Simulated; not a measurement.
AlBrFH₃Sn. The species carries charge 0 and has multiplicity 1. Sn takes the def2 core potential. The bonds changed during the relaxation, so this is another structure than the one it started from.

Z-matrix (Å, degrees):
```
Sn
Al 1 2.725
Br 1 2.837 2 51.6
F 1 1.929 2 117.0 3 82.6
H 1 1.727 2 136.4 3 -56.4
H 2 1.574 1 110.7 3 -106.1
H 2 1.577 1 110.4 3 105.4
```

Q: List the harmonic frequencies (cm⁻¹, unscaled) at PBE0-D4/def2-TZVP. (An estimate is asked.)

A: The calculation gave: 81, 84, 117, 194, 319, 345, 426, 438, 568, 605, 619, 716, 1861, 1951, 1977.

Q: Is this a minimum?

A: Yes, all 15 modes are real.

Q: Give the ideal-gas thermochemistry at 298.15 K and 1 bar (rigid rotor, harmonic oscillator; point group C1, symmetry number 1).

A: Zero-point energy 61.6 kJ/mol; H(298) − E = 83.9 kJ/mol; entropy 379.1 J/(mol·K), of which translation 177.6, rotation 122.6, vibration 78.9; G(298) − E = -29.1 kJ/mol. Modes under 100 cm⁻¹ are hindered rotations or soft bends, so the harmonic entropy is rough.

Q: And at 400, 500, 600, 800 and 1000 K?

A: 
```
T (K)  H − E (kJ/mol)  S (J/mol/K)  G − E (kJ/mol)
  400            95.4        412.2           -69.4
  500           107.6        439.2          -112.0
  600           120.3        462.5          -157.2
  800           147.2        501.1          -253.7
 1000           175.4        532.6          -357.1
```

Wall times of runs on this molecule (7 atoms): PBE0-D4/def2-TZVP relaxation, 41 s; PBE0-D4/def2-TZVP vibrational analysis, 2.8 min. They ran on 4 threads of virtual AMD Turin. The hosts were shared, and the program was a development build.
